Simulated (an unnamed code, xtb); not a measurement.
One start relaxed at several levels (xtb for GFN2-xTB, else the unnamed code in def2-TZVP with def2 ECPs; correlated levels with the program's default frozen cores; the unnamed code runs restricted): ZrH3(OH), start shape: tetrahedral.

```xyz
6

Zr    -0.3332     0.3954     0.2070
H      0.3159     1.7713     1.6552
H     -0.6540     1.3936    -1.6130
H     -2.1259    -0.4962     0.8420
O      1.3800    -1.3391    -0.1011
H      1.4173    -1.7252    -0.9901
```
Charge 0, spin multiplicity 1.

CCSD(T) started from a stationary point reached with CAM-B3LYP/def2-TZVP with def2 ECPs. Bonds are judged by distance (1.2 times the sum of covalent radii, 1.32 for bridging hydrogen, 1.5 where pieces are held stiffly; atoms across a flat four-ring of two O, N, S or halogen bridges, and doubly bridged s-block atoms, are not joined).

```json
[
 {"level": "GFN2-xTB", "first stationary point": "minimum", "lowering from it (kcal/mol)": "0.0", "final structure": "same bonds, tetrahedral", "point group": "C3v", "O–Zr bonds (Å)": "1.889", "O–H bonds (Å)": "0.963", "Zr–H bonds (Å)": "1.875", "lowest mode (cm⁻¹)": "116", "rough cost (core-s, shared machine)": "-"},
 {"level": "CAM-B3LYP", "first stationary point": "minimum", "lowering from it (kcal/mol)": "0.0", "final structure": "same bonds, tetrahedral", "point group": "C3v", "O–Zr bonds (Å)": "1.887", "O–H bonds (Å)": "0.955", "Zr–H bonds (Å)": "1.860", "lowest mode (cm⁻¹)": "284", "rough cost (core-s, shared machine)": "100"},
 {"level": "CCSD(T)", "first stationary point": "minimum", "lowering from it (kcal/mol)": "0.0", "final structure": "same bonds, tetrahedral", "point group": "C3v", "O–Zr bonds (Å)": "1.891", "O–H bonds (Å)": "0.958", "Zr–H bonds (Å)": "1.862", "lowest mode (cm⁻¹)": "307", "rough cost (core-s, shared machine)": "3000 (from a pre-relaxed start)"}
]
```

CCSD(T): Frozen orbitals beyond the core potentials: 1.
